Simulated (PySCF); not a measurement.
One of the candidates below gave these computed data.

All candidates are C4H13NOSi.

| technique | computed result |
| --- | --- |
| Rotational structure | rotational constants A, B, C: 3.003, 1.452, 1.154 GHz [PBE0-D3(BJ)/def2-SVP] |
| 1H NMR | chemical shifts (computed TMS as zero) by class: 4.58 (1 H), 3.44 (3 H), 2.48 (6 H), 0.07 (3 H) ppm [GIAO PBE0/pcSseg-1] |
| Polarisability | 88.0 au [CAM-B3LYP/def2-SVPD] |
| UV, first state | lowest singlet excitation: 6.18 eV (201 nm, f = 0.012) [TDDFT CAM-B3LYP/def2-SVPD] |
| UV, strongest line | among the 10 lowest singlet transitions: S3 at 7.16 eV (173 nm, f = 0.072) [TDDFT CAM-B3LYP/def2-SVPD] |
| 13C NMR | chemical shifts (computed TMS as zero) by class: 50.1 (1 C), 38.8 (2 C), -4.5 (1 C) ppm [GIAO PBE0/pcSseg-1] |
| NMR, other nuclei | isotropic shieldings of nuclei other than C and H, by class: 229 (1 N), 303 (1 O), 358 (1 Si) ppm [GIAO PBE0/pcSseg-1] |
| Dipole | 0.63 D [CAM-B3LYP/def2-SVPD] |

Electronic properties: PySCF, gas phase, density fitting. Levels stand in brackets. Isolated species at its PBE0-D3(BJ)/def2-SVP geometry (one conformer only). NMR classes are plain means over equivalent atoms (diastereotopic ones count apart unless rotation or inversion swaps them), as if these changed places fast.

Question: Which candidate is it?
A. `CO[Si@@H](C)N(C)C`
B. `CCO[SiH2]N(C)C`
C. `CC(C)(C)[Si@@H](N)O`
D. `CCO[Si@H](N)CC`
E. `CN[SiH2]OC(C)C`

Answer: A. It is `CO[Si@@H](C)N(C)C`. Numbering: `[CH3:1][O:2][Si@@H:3]([CH3:4])[N:5]([CH3:6])[CH3:7]`. Its formula, C4H13NOSi, gives 0 degrees of unsaturation, so no ring and no π bond. 4 carbons fall into 3 classes; from least to most shielded: methoxy carbon [C1] (50.1 ppm), N-methyl carbon [C6/C7] (38.8 ppm, 2 C, up to 2.7 ppm apart in this geometry), Si-methyl carbon [C4] (-4.5 ppm). Hydrogen classes from least to most shielded: 1 H on an oxygen-bound silicon, Si3 (4.58 ppm), 3 H on a methoxy carbon, C1 (3.44 ppm), 6 H on 2 N-methyl carbons, C6/C7 (2.48 ppm, a mean of values up to 0.7 ppm apart in this geometry), 3 H on an Si-methyl carbon, C4 (0.07 ppm). The other shieldings belong to: 229 ppm, silicon-bound nitrogen [N5]; 303 ppm, silyl ether oxygen [O2]; 358 ppm, oxygen-bound silicon [Si3]. The optimised geometry has point group C1 and is an asymmetric top.

The others, at the same levels:
- `CN[SiH2]OC(C)C` fails: its computed 13C shifts are 68.1 (1 C), 33.0 (1 C), 27.4 (2 C) ppm, 1H shifts are 4.56 (2 H), 3.67 (1 H), 2.74 (3 H), 1.19 (6 H), 0.58 (1 H) ppm and rotational constant A is 3.462 GHz (against 3.003 GHz).
- `CCO[Si@H](N)CC` fails: it has 4 carbon classes against 3; its computed 13C shifts are 57.5 (1 C), 21.4 (1 C), 9.8 (1 C), 8.4 (1 C) ppm, 1H shifts are 4.66 (1 H), 4.08 (1 H), 3.62 (1 H), 1.17 (3 H), 1.06 (3 H), 0.59 (2 H), 0.40 (1 H), 0.31 (1 H) ppm and lowest singlet excitation is 6.63 eV (187 nm, f = 0.047) (against 6.18 eV).
- `CC(C)(C)[Si@@H](N)O` fails: it has 2 carbon classes against 3; its computed 13C shifts are 25.9 (3 C), 17.5 (1 C) ppm, 1H shifts are 4.65 (1 H), 0.90 (1 H), 0.85 (9 H), 0.55 (2 H) ppm and lowest singlet excitation is 6.68 eV (185 nm, f = 0.032) (against 6.18 eV).
- `CCO[SiH2]N(C)C` fails: its computed 13C shifts are 60.6 (1 C), 39.7 (2 C), 20.7 (1 C) ppm, 1H shifts are 4.63 (2 H), 3.65 (2 H), 2.58 (6 H), 1.20 (3 H) ppm and strongest line among the 10 lowest singlet transitions is S2 at 6.77 eV (183 nm, f = 0.056) (against S3 at 7.16 eV).

Each candidate is one conformer, not necessarily the lowest. The conformers computed, where there is a choice (atom-mapped SMILES and torsion angles):
- `[CH3:1][O:2][Si@@H:3]([CH3:4])[N:5]([CH3:6])[CH3:7]`: C1–O2–Si3–C4 70°, O2–Si3–N5–C6 -90°
- `[CH3:1][NH:2][SiH2:3][O:4][CH:5]([CH3:6])[CH3:7]`: C1–N2–Si3–O4 -89°, N2–Si3–O4–C5 65°, Si3–O4–C5–C6 142°
- `[CH3:1][CH2:2][O:3][Si@H:4]([NH2:5])[CH2:6][CH3:7]`: C1–C2–O3–Si4 96°, C2–O3–Si4–N5 43°, O3–Si4–C6–C7 -53°, H–N5–Si4–O3 -108°, H–N5–Si4–O3 65°
- `[CH3:1][C:2]([CH3:3])([CH3:4])[Si@@H:5]([NH2:6])[OH:7]`: C1–C2–Si5–N6 -61°, H–N6–Si5–C2 -29°, H–N6–Si5–C2 -172°, H–O7–Si5–C2 -78°
- `[CH3:1][CH2:2][O:3][SiH2:4][N:5]([CH3:6])[CH3:7]`: C1–C2–O3–Si4 139°, C2–O3–Si4–N5 -144°, O3–Si4–N5–C6 69°

Wall times with 20 atoms in the input: PBE0/pcSseg-1 NMR shielding (5 runs), 23 to 53 s each; TDDFT CAM-B3LYP/def2-SVPD (4 runs), 1.7 to 5.7 min each; PBE0-D3(BJ)/def2-SVP geometry optimisation (2 runs), 4.6 to 6.9 min each. They ran on one thread of various Arm Neoverse processors. The times give a sense of scale, and aren't a controlled comparison. The hosts were shared with other jobs.
